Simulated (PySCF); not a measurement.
Predicted microwave data (PBE0/pcSseg-1 in PySCF (dipole) on a GFN2-xTB geometry, gas phase) for one isomer of C4H10FNSi2:

```
Rotational constants : A = 1995, B = 770.0, C = 563.5 MHz
Dipole components    : |μa| = 1.35 D, |μb| = 1.77 D, |μc| = 0.16 D
Inertial defect      : -12.90 u·Å²
κ                    : -0.71
```

Question: Which structure is it? (One computed conformer of each.)
A. `[F:1][SiH2:2][N:3]1[CH2:4][SiH2:5][C:6]12[CH2:7][CH2:8]2` with F1–Si2–N3–C4 35°
B. `[N:1]#[C:2][C:3]([SiH3:4])([SiH3:5])[CH2:6][CH2:7][F:8]` with C2–C3–C6–C7 63°, C3–C6–C7–F8 73°
C. `[F:1][Si@H:2]1[SiH2:3][CH2:4][N:5]1[CH:6]1[CH2:7][CH2:8]1` with C4–N5–C6–C7 -168°, F1–Si2–Si3–C4 112°, Si2–Si3–C4–N5 -7°, Si3–C4–N5–C6 176°, N5–C6–C7–C8 110°
D. `[F:1][SiH2:2][N:3]([CH2:4][SiH3:5])[CH:6]1[CH:7]=[CH:8]1` with F1–Si2–N3–C4 -30°, Si2–N3–C4–Si5 -95°, Si2–N3–C6–C7 -3°
E. `[CH2:1]=[CH:2]/[CH:3]=[CH:4]/[N:5]([SiH3:6])[SiH2:7][F:8]` with C1–C2–C3–C4 180°, C3–C4–N5–Si6 -1°, C4–N5–Si7–F8 9°

Answer: E. It is C=C/C=C/N([SiH3])[SiH2]F, an asymmetric top. The candidates at the same level (rigid rotor, commonest isotopes):

```json
{"SMILES": "C=C/C=C/N([SiH3])[SiH2]F", "A (MHz)": "1995", "B (MHz)": "770.0", "C (MHz)": "563.5", "μa (D)": "1.35", "μb (D)": "1.77", "μc (D)": "0.16", "Δ (u·Å²)": "-12.90", "point group": "–", "rotor": "asymmetric top"}
{"SMILES": "F[SiH2]N(C[SiH3])C1C=C1", "A (MHz)": "1494", "B (MHz)": "1307", "C (MHz)": "794.4", "μa (D)": "1.13", "μb (D)": "2.00", "μc (D)": "0.16", "Δ (u·Å²)": "-88.71", "point group": "C1", "rotor": "asymmetric top"}
{"SMILES": "F[Si@H]1[SiH2]CN1C1CC1", "A (MHz)": "2182", "B (MHz)": "1122", "C (MHz)": "825.4", "μa (D)": "0.25", "μb (D)": "1.92", "μc (D)": "0.58", "Δ (u·Å²)": "-69.92", "point group": "C1", "rotor": "asymmetric top"}
{"SMILES": "F[SiH2]N1C[SiH2]C12CC2", "A (MHz)": "2252", "B (MHz)": "1076", "C (MHz)": "799.1", "μa (D)": "2.45", "μb (D)": "0.30", "μc (D)": "0.57", "Δ (u·Å²)": "-61.65", "point group": "C1", "rotor": "asymmetric top"}
{"SMILES": "N#CC([SiH3])([SiH3])CCF", "A (MHz)": "1694", "B (MHz)": "1036", "C (MHz)": "967.3", "μa (D)": "0.13", "μb (D)": "1.94", "μc (D)": "2.86", "Δ (u·Å²)": "-263.89", "point group": "C1", "rotor": "asymmetric top"}
```

`F[Si@H]1[SiH2]CN1C1CC1` has C 46 % too high; `F[SiH2]N(C[SiH3])C1C=C1` has B 70 % too high; `N#CC([SiH3])([SiH3])CCF` has C 72 % too high; `F[SiH2]N1C[SiH2]C12CC2` has C 42 % too high. No structure here is proved a minimum.

Cost: 5 timed runs behind this (PBE0/pcSseg-1 NMR shielding; inputs of 18 atoms) took 36 to 74 s of wall time each (median 48 s), on one thread of various Arm Neoverse and Intel Xeon processors. The hosts were shared, so the times are rough.
